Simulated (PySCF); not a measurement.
C2H4BFO2. Atoms are numbered in the order given.

```xyz
10

B      1.1629     0.0181     1.1738
F      0.2453     0.3183     2.0735
H      2.3060    -0.1457     1.5039
O      0.8524    -0.0503    -0.1543
C     -0.4124    -0.1776    -0.6995
C     -0.4877     0.4926    -2.0422
O     -1.2844    -0.7863    -0.1545
H     -1.4792     0.3359    -2.4821
H      0.2942     0.0872    -2.7025
H     -0.2874     1.5698    -1.9293
```

Coordinates come from a B3LYP-D3(BJ)/def2-SVP optimisation. The structure was generated by enumeration, and PubChem lists no compound with its InChIKey, so it may never have been made. One conformer was computed; it need not be the lowest.

Level of theory: PBE/def2-TZVP (PySCF).

ESP charges are fitted to the potential on shells at 1.4 to 2.0 van der Waals radii. Atomic charges (e):

```json
[
 {"atom": "B1", "ESP fit": "0.57", "meta-Löwdin": "[?]", "IAO": "0.48"},
 {"atom": "F2", "ESP fit": "-0.24", "meta-Löwdin": "-0.25", "IAO": "-0.28"},
 {"atom": "H3", "ESP fit": "-0.11", "meta-Löwdin": "[?]", "IAO": "-0.01"},
 {"atom": "O4", "ESP fit": "-0.49", "meta-Löwdin": "-0.35", "IAO": "-0.37"},
 {"atom": "C5", "ESP fit": "0.89", "meta-Löwdin": "[?]", "IAO": "0.52"},
 {"atom": "C6", "ESP fit": "-0.79", "meta-Löwdin": "-0.39", "IAO": "-0.48"},
 {"atom": "O7", "ESP fit": "-0.48", "meta-Löwdin": "[?]", "IAO": "-0.38"},
 {"atom": "H8", "ESP fit": "0.21", "meta-Löwdin": "0.14", "IAO": "0.18"},
 {"atom": "H9", "ESP fit": "0.23", "meta-Löwdin": "0.15", "IAO": "0.18"},
 {"atom": "H10", "ESP fit": "0.23", "meta-Löwdin": "0.15", "IAO": "0.18"}
]
```

Fill in the missing entries. (An estimate is asked for; the answer gives what the named calculation found.)


- B1, meta-Löwdin: 0.42
- H3, meta-Löwdin: 0.00
- C5, meta-Löwdin: 0.50
- O7, meta-Löwdin: -0.38

Computed Mayer and Wiberg (Löwdin basis) orders of the bonds:
| bond | Mayer | Wiberg |
|---|---|---|
| B1–F2 | 1.29 | 2.16 |
| B1–H3 | 0.97 | 0.92 |
| B1–O4 | 1.24 | 1.83 |
| O4–C5 | 1.02 | 1.44 |
| C5–C6 | 1.01 | 1.27 |
| C5–O7 | 2.14 | 2.73 |
| C6–H8 | 0.97 | 0.89 |
| C6–H9 | 0.94 | 0.88 |
| C6–H10 | 0.94 | 0.88 |
